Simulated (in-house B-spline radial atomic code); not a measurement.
# Removing one electron from Mc¹¹³⁺

Closed shell 1s2. Computed with a B-spline radial code for spherical atoms: Koopmans values of Dirac-Hartree-Fock plus a diagonal self-energy, in second order or with its direct term screened (direct RPA, with the hole-particle interaction, or full time-dependent Hartree-Fock), linearised in energy; no-pair Dirac-Coulomb Hamiltonian, finite nucleus. Shifts add to the Koopmans value (the ΔSCF shift is orbital relaxation alone); the final value takes TDHF screening with Breit and QED.

The configuration is carried over from the isoelectronic series.

Command:
```bash
python run_mb.py task.json out
```
Settings (nuclear radius in fm, box in bohr, cutoff in hartree):
```
basis_form          2
Z                   115
core_configuration  1s2
rms_radius          6.10357
mass_number         290
speed_of_light      137.036
box_radius          1.448
lmax                7
intervals           54
virtual_cutoff      52900.0
```

Time taken, with all properties: 0.7 s on 1 thread of Arm Neoverse N1, with other jobs on the host.

Energies in eV:

| subshell | Koopmans | ΔSCF shift | second order | direct RPA | hole-particle | TDHF | Breit + QED | final |
| --- | --- | --- | --- | --- | --- | --- | --- | --- |
| 1s1/2 | 227762.30 | -3.936 | ? | ? | ? | ? | ? | ? |

**Question.** What does the self-energy do to 1s1/2?

**Answer.** It shifts the removal energy by -1.955 eV in second order, -1.889 with direct RPA, -1.954 with the hole-particle term and -1.968 with TDHF screening (quasi-particle weight 1.000); Breit and QED add -1338.506 eV. The final value is 226421.83 eV. Recoil and two-electron QED terms are left out.
